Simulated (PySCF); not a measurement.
**From orbital energies to the Hartree-Fock energy**

System: HS, charge -1, singlet, at a GFN2-xTB geometry (a state made from the parent by changing its charge). Level: HF/3-21G in PySCF. Sums are taken with unrounded values, so a last digit can differ.

Occupied orbital energies (Eh, each doubly occupied): -90.96743, -8.56297, -6.24020, -6.23556, -6.23556, -0.61618, -0.21310, -0.06378, -0.06378. One-electron energy -566.56516 Eh, nuclear repulsion 6.33310 Eh.

Problem. Work out the total energy, and say why twice the sum of orbital energies isn't the electronic energy.

Solution. Twice the sum of the occupied levels is -238.39714 Eh. It holds the one-electron energy once and the electron-electron energy twice, since each pair is counted from both sides: 2Σε = E1 + 2 E2. So E2 = (-238.39714 - (-566.56516))/2 = 164.08401 Eh, and E = E1 + E2 + E_nuc = -396.14806 Eh. PySCF's converged energy is -396.14806 Eh.
